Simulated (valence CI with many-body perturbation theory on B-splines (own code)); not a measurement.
Results of a calculation; reference values are marked as such.
## A CI+MBPT run for Ds LXXIX

Level of theory: relativistic CI+MBPT: four valence electrons over a frozen Dirac-Fock core [Ar] 3d10, radial functions for each j: 5 s, 5 p, 3 d, 2 f, with the one-electron correlation potential Σ1 (screened to all orders), the two-electron term Σ2, the three-electron term Σ3, Breit, model QED; selected single and double excitations, second order for the rest, scaled by the run's own slope (own B-spline code, finite nucleus).

Command, and the settings that its task file holds:

```sh
python run_cv.py task.json out
```

```
atom Ds  Z=110  mass_number=282  rms_radius_fm=6.0522
core [Ar] 3d10
valence 4s2 4p2
avg = 1
basis = S
breit = 1
cap = 10000
capref = 1200
cscale = 1
de = 0.0
dress = 0
eps = 2e-08
extrap = 1
h = 0.27
hh = 1
l2 = 3
lcore = 6
maxit = 60
n2 = 5
natural = 0
nlev = 20
nno = [2, 2, 1, 1, 0]
nroot = 26
nsp = [3, 3, 2, 1, 0]
pt2 = 1
qed = 1
rpa = 1
s1 = 1
s2 = 1
s3 = 1
screen = 1
tol = 2e-05
whole = 1
```

It took 18 s on 1 thread of Arm Neoverse V2 (shared host).

Log. The first blocks belong to the next ion, which gives the ionisation energy. Fields: 2J, parity (1 odd), roots, reference size, generating configurations, candidates as configurations/state functions, variational space P, stored matrix elements, Davidson steps; e2 is the range of second-order energies in hartree. The first line gives the box (bohr), its intervals, the orbitals and the steps of their self-consistent field. Window is the range of levels sought, series limit the energy at which the first omitted orbital would enter, core excitation an estimate of the first excitation out of the core, left out the lowest levels not solved, and shifts from estimates the range by which levels moved from their first estimate, all in cm⁻¹.

```
rmax 1.5 intervals 54 orbitals 25 references ['4s2 4p2', '4s2 4p 4d', '4s 4p3', '4s2 4p 4f', '4s2 4d2'] scf 3 t 1.0
2J=1 par=1 roots 2 ref 23 generators 2 cand 323/459 P 284/422 nnz 0 it 0
2J=1 par=1 roots 2 ref 23 generators 4 cand 275/378 P 311/455 nnz 0 it 0
   second order: generators 9 cand 331/468 e2 -0.00000 -0.00000
reference levels 428, estimated 103, window 14699667 1/cm; series limit 29636583, core excitation 31765710
2J=0 par=0 roots 3 ref 22 generators 8 cand 605/950 P 898/1350 nnz 0 it 3
2J=0 par=0 roots 3 ref 22 generators 9 cand 586/922 P 959/1457 nnz 0 it 4
   second order: generators 18 cand 1395/2476 e2 -0.00001 -0.00000
2J=2 par=0 roots 3 ref 35 generators 4 cand 589/2367 P 918/3062 nnz 1.2e+06 it 3
2J=2 par=0 roots 3 ref 35 generators 8 cand 1075/4806 P 1009/3454 nnz 1.5e+06 it 3
   second order: generators 12 cand 1181/5227 e2 -0.00001 -0.00000
2J=4 par=0 roots 6 ref 55 generators 9 cand 1117/5492 P 1070/3568 nnz 1.4e+06 it 4
2J=4 par=0 roots 6 ref 55 generators 16 cand 1517/8906 P 1314/4871 nnz 2.5e+06 it 4
   second order: generators 30 cand 1464/9298 e2 -0.00001 -0.00000
2J=4 par=1 roots 6 ref 57 generators 9 cand 1082/5880 P 1017/3571 nnz 1.5e+06 it 4
2J=4 par=1 roots 6 ref 57 generators 16 cand 1404/7974 P 1280/4823 nnz 2.5e+06 it 5
   second order: generators 24 cand 1471/9325 e2 -0.00001 -0.00000
2J=2 par=1 roots 3 ref 44 generators 6 cand 554/2367 P 1074/3139 nnz 1.1e+06 it 4
2J=2 par=1 roots 3 ref 44 generators 14 cand 966/4314 P 1126/3335 nnz 1.2e+06 it 5
   second order: generators 17 cand 1106/5044 e2 -0.00001 -0.00000
2J=6 par=1 roots 5 ref 53 generators 7 cand 1044/5649 P 1036/3567 nnz 1.4e+06 it 4
2J=6 par=1 roots 5 ref 53 generators 15 cand 1301/8102 P 1316/5030 nnz 2.6e+06 it 4
   second order: generators 27 cand 1351/9568 e2 -0.00001 -0.00000
2J=6 par=0 roots 4 ref 40 generators 6 cand 1150/6319 P 907/3550 nnz 1.5e+06 it 4
2J=6 par=0 roots 4 ref 40 generators 12 cand 1445/9412 P 1177/5003 nnz 2.7e+06 it 4
   second order: generators 22 cand 1455/10037 e2 -0.00001 -0.00000
2J=8 par=0 roots 2 ref 31 generators 4 cand 741/4153 P 944/3329 nnz 1.3e+06 it 4
2J=8 par=0 roots 2 ref 31 generators 9 cand 1142/6561 P 1044/3782 nnz 1.6e+06 it 4
   second order: generators 17 cand 1307/8095 e2 -0.00001 -0.00001
2J=8 par=1 roots 2 ref 37 generators 3 cand 481/2421 P 764/2806 nnz 9.9e+05 it 3
2J=8 par=1 roots 2 ref 37 generators 7 cand 1042/5635 P 806/3023 nnz 1.1e+06 it 4
   second order: generators 12 cand 1396/7521 e2 -0.00001 -0.00001
2J=0 par=1 roots 1 ref 16 generators 3 cand 577/841 P 692/1044 nnz 0 it 0
2J=0 par=1 roots 1 ref 16 generators 5 cand 645/899 P 736/1110 nnz 0 it 0
   second order: generators 7 cand 1043/1651 e2 -0.00000 -0.00000
left out: unestimated 21313264, estimated 15638380, shifts from estimates -0 to 6
operators 1.3
```

The Davidson iterations converged. The settings are bad on purpose, so the numbers may not be properties of the ion.

No measured spectrum was set against this ion. As an estimate, large intervals hold to a few tenths of a per cent, small ones and those within an open d or f shell to about a per cent.

| Quantity | Value |
| --- | --- |
| Valence energy | -1102.108 hartree |
| Ionisation energy | 7236.8 eV (NIST: 7230 ± 120 eV (theoretical)) |
| Reference configurations for the orbitals | 4s2 4p2, 4s2 4p 4d, 4s 4p3, 4s2 4p 4f, 4s2 4d2 |
| Radial orbitals | 25 |
| Box radius | 1.451 bohr |
| Largest variational space | 5030 |
| Lowest levels | (4s^2 4p1/2^2) J=0 0.00, (4s^2 4p1/2 4p3/2) J=1 6854.4, (4s^2 4p1/2 4p3/2) J=2 6909.5, (4s 4p1/2^2 4p3/2) J=2 8504.9, (4s 4p1/2^2 4p3/2) J=1 8697.9, (4s^2 4p1/2 4d3/2) J=2 9167.9, (4s^2 4p1/2 4d3/2) J=1 9448.3, (4s^2 4p1/2 4d5/2) J=2 10570, (4s^2 4p1/2 4d5/2) J=3 10590, (4s 4p1/2^2 4d3/2) J=1 10837, (4s 4p1/2^2 4d3/2) J=2 10897, (4s 4p1/2^2 4d5/2) J=3 12202, (4s 4p1/2^2 4d5/2) J=2 12317, (4s^2 4p1/2 4f5/2) J=3 13001 × 10³ cm⁻¹ |

Levels are named by their leading jj configuration (3d3/2^4 stands for four electrons in 3d with j = 3/2), which in mixed levels can hold well under half, so a name can repeat and another be missing.
